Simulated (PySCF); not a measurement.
Rigid-rotor lines calculated for a species of formula C6H10FN (commonest isotopes; PBE0-D3(BJ)/def2-SVP geometry optimisation, gas phase (PySCF)), labelled J(Ka,Kc):

| transition | MHz |
| --- | --- |
| 2(1,1) ← 1(1,0) | 4633.6 |
| 2(1,2) ← 1(1,1) | 4143.8 |
| 1(1,1) ← 0(0,0) | 4455.3 |
| 2(0,2) ← 1(0,1) | 4369.8 |
| 1(0,1) ← 0(0,0) | 2194.3 |

(1) Find the rotational constants.

(2) What moments of inertia, asymmetry and inertial defect follow?

(3) Which dipole components do these lines need?

(4) Predict further lines from these constants: 2(1,2) ← 2(0,2); 4(3,2) ← 4(2,3); 4(2,3) ← 3(2,2); 3(3,1) ← 3(2,2); 3(3,0) ← 2(2,0); 4(3,1) ← 3(3,0); 2(2,1) ← 1(1,1); 3(2,2) ← 3(1,3); 3(3,1) ← 3(2,1); 4(3,1) ← 3(2,1); 3(2,2) ← 2(2,1); 3(1,3) ← 3(0,3).

(5) Which structure gave them?

Answers

(1) 1(0,1) ← 0(0,0) is B + C, 2(1,1) ← 1(1,0) is 3B + C and 2(1,2) ← 1(1,1) is B + 3C, so B − C is half the difference of the last two, 244.9 MHz. 1(1,1) ← 0(0,0) is A + C. A = 3480.6, B = 1219.6, C = 974.7 MHz.

(2) I = 505379 MHz·u·Å² over each constant: Ia = 145.20, Ib = 414.38, Ic = 518.48 u·Å²; κ = (2B − A − C)/(A − C) = -0.805 (asymmetric top); Δ = Ic − Ia − Ib = -41.09 u·Å².

(3) μa and μb (a-type: ΔKa even, ΔKc odd; b-type: both odd). The calculation gives |μa| = 0.13 D, |μb| = 2.03 D, |μc| = 0.32 D.

(4) 
| transition | MHz | type | branch |
| --- | --- | --- | --- |
| 3(1,3) ← 3(0,3) | 1731 | c | Q |
| 2(1,2) ← 2(0,2) | 2035 | c | Q |
| 3(2,2) ← 2(2,1) | 6583 | a | R |
| 3(2,2) ← 3(1,3) | 7896 | b | Q |
| 4(2,3) ← 3(2,2) | 8763 | a | R |
| 4(3,1) ← 3(3,0) | 8818 | a | R |
| 2(2,1) ← 1(1,1) | 11661 | c | R |
| 3(3,1) ← 3(2,1) | 11835 | c | Q |
| 3(3,1) ← 3(2,2) | 11928 | b | Q |
| 4(3,2) ← 4(2,3) | 11978 | b | Q |
| 3(3,0) ← 2(2,0) | 18493 | c | R |
| 4(3,1) ← 3(2,1) | 20654 | c | R |

(5) `FC(=C=CC)N(C)C`, point group C1. Three constants can't fix a structure by themselves; this is the one that was computed:
```
atom  x, y, z in Å
C1     3.023   -0.442   -0.633
C2     2.083    0.653   -0.225
C3     0.947    0.492    0.412
C4    -0.178    0.189    1.031
F5    -0.255    0.247    2.370
N6    -1.367   -0.219    0.460
C7    -1.331   -0.497   -0.951
C8    -2.578    0.410    0.939
H9     3.162   -0.446   -1.728
H10    2.654   -1.428   -0.321
H11    4.020   -0.283   -0.190
H12    2.398    1.674   -0.493
H13   -2.258   -1.013   -1.242
H14   -0.478   -1.151   -1.180
H15   -1.233    0.419   -1.570
H16   -2.527    0.533    2.027
H17   -2.750    1.405    0.480
H18   -3.441   -0.231    0.707
```

No frequency check. No vibrational averaging or centrifugal distortion is included, and the geometry carries the error of its method. A rigid rotor knows nothing of internal rotation, which can split or shift real lines. Quadrupole hyperfine structure (14N) is left out.

The run took 1.8 min on one thread, Intel Xeon Platinum 8488C (x86_64) (shared host), and the process peaked at 0.77 GiB of memory. That covers the optimisation of the geometry.
